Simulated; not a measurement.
## Cost against result

Saddle point of CH7AlOSi, singlet (CH₇AlOSi ([CH3][Al]([OH])[SiH3]) → CH₇AlOSi ([OH][AlH][CH2][SiH3]); bonds formed: Al1–H4, Si2–C3; bonds broken: Al1–Si2, C3–H4), PBE0-D4/def2-TZVP structure:

```
atom    x (Å)    y (Å)    z (Å)
 Al1  -0.8700   0.4555   0.5628
 Si2   1.2108  -1.0715  -0.1447
  C3  -1.2746   1.0242  -1.1305
  H4   0.4728   0.3832  -0.5897
  O5  -0.6962   0.9995   2.1541
  H6   1.1836  -1.7776   1.1701
  H7   0.8552  -2.0125  -1.2329
  H8   2.5956  -0.5648  -0.3240
  H9  -1.1396   0.2499  -1.8885
 H10  -1.9123   1.8339  -1.4838
 H11  -0.4253   0.4804   2.9072
```

Barriers are electronic and count from the start structure reached by relaxing down the imaginary mode.

Computed with an electronic-structure code (basis: as named in each row); correlated methods freeze the cores. B3LYP uses VWN-RPA correlation. Extrapolation: Hartree–Fock as exp(−7.88 √X), correlation as X^−2.97.

Times are rough, for one single point on 4 threads of a shared host (Arm Neoverse V1).

The estimate by CCSD(T) at an estimated basis limit (MP2 extrapolated from triple and quadruple zeta, plus CCSD(T) − MP2 in triple zeta) is 322.8 kJ/mol.

```json
{"method": "HF", "basis": "STO-3G", "time (s)": "under 1", "barrier (kJ/mol)": "704.3", "method less estimate": "381.6"}
{"method": "PBE-D4", "basis": "STO-3G", "time (s)": "under 1", "barrier (kJ/mol)": "495.6", "method less estimate": "172.8"}
{"method": "SPW92", "basis": "def2-SVP", "time (s)": "under 1", "barrier (kJ/mol)": "295.7", "method less estimate": "-27.1"}
{"method": "B3LYP-D4", "basis": "6-31G", "time (s)": "under 1", "barrier (kJ/mol)": "369.2", "method less estimate": "46.5"}
{"method": "PBE-D4", "basis": "def2-SVP", "time (s)": "under 1", "barrier (kJ/mol)": "303.1", "method less estimate": "-19.7"}
{"method": "PBE0-D4", "basis": "def2-SVP", "time (s)": "under 1", "barrier (kJ/mol)": "333.7", "method less estimate": "11.0"}
{"method": "SPW92", "basis": "def2-TZVPP", "time (s)": "1", "barrier (kJ/mol)": "286.0", "method less estimate": "-36.7"}
{"method": "PBE-D4", "basis": "def2-TZVPP", "time (s)": "2", "barrier (kJ/mol)": "295.1", "method less estimate": "-27.7"}
{"method": "BLYP-D4", "basis": "def2-TZVPP", "time (s)": "2", "barrier (kJ/mol)": "295.7", "method less estimate": "-27.0"}
{"method": "BHLYP-D4", "basis": "def2-TZVPP", "time (s)": "2", "barrier (kJ/mol)": "352.6", "method less estimate": "29.8"}
{"method": "B3LYP-D4", "basis": "def2-TZVPP", "time (s)": "2", "barrier (kJ/mol)": "319.8", "method less estimate": "-2.9"}
{"method": "PBE0-D4", "basis": "def2-TZVPP", "time (s)": "3", "barrier (kJ/mol)": "324.1", "method less estimate": "1.3"}
{"method": "CAM-B3LYP-D4", "basis": "def2-TZVPP", "time (s)": "3", "barrier (kJ/mol)": "341.1", "method less estimate": "18.3"}
{"method": "CCSD(T)", "basis": "def2-SVP", "time (s)": "3", "barrier (kJ/mol)": "335.0", "method less estimate": "12.2"}
{"method": "r2SCAN-D4", "basis": "def2-TZVPP", "time (s)": "4", "barrier (kJ/mol)": "307.7", "method less estimate": "-15.0"}
{"method": "wB97M-V", "basis": "def2-SVP", "time (s)": "4", "barrier (kJ/mol)": "344.7", "method less estimate": "21.9"}
{"method": "r2SCAN0-D4", "basis": "def2-TZVPP", "time (s)": "4", "barrier (kJ/mol)": "329.8", "method less estimate": "7.0"}
{"method": "B2PLYP", "basis": "def2-TZVPP", "time (s)": "5", "barrier (kJ/mol)": "324.8", "method less estimate": "2.0"}
{"method": "PBE-QIDH", "basis": "def2-TZVPP", "time (s)": "5", "barrier (kJ/mol)": "338.8", "method less estimate": "16.0"}
{"method": "RPA on PBE", "basis": "def2-TZVPP", "time (s)": "6", "barrier (kJ/mol)": "318.2", "method less estimate": "-4.6"}
{"method": "wB97X-V", "basis": "def2-TZVPP", "time (s)": "7", "barrier (kJ/mol)": "351.2", "method less estimate": "28.5"}
{"method": "B97M-V", "basis": "def2-TZVPP", "time (s)": "8", "barrier (kJ/mol)": "316.2", "method less estimate": "-6.6"}
{"method": "wB97M-V", "basis": "def2-TZVPP", "time (s)": "8", "barrier (kJ/mol)": "334.3", "method less estimate": "11.5"}
{"method": "MP2", "basis": "def2-QZVPP", "time (s)": "22", "barrier (kJ/mol)": "324.5", "method less estimate": "1.7"}
{"method": "CCSD(T)", "basis": "def2-TZVPP", "time (s)": "81", "barrier (kJ/mol)": "324.5", "method less estimate": "1.8"}
```

All methods are single points on the PBE0-D4 structures.

T1 diagnostic: at most 0.017. The restricted Hartree–Fock reference is unstable towards an unrestricted one at one or more of these structures. A large double-excitation amplitude points to some diradical character; no triplet was computed.

Labels in which every atom is bracketed show which atoms are joined, not bond orders.
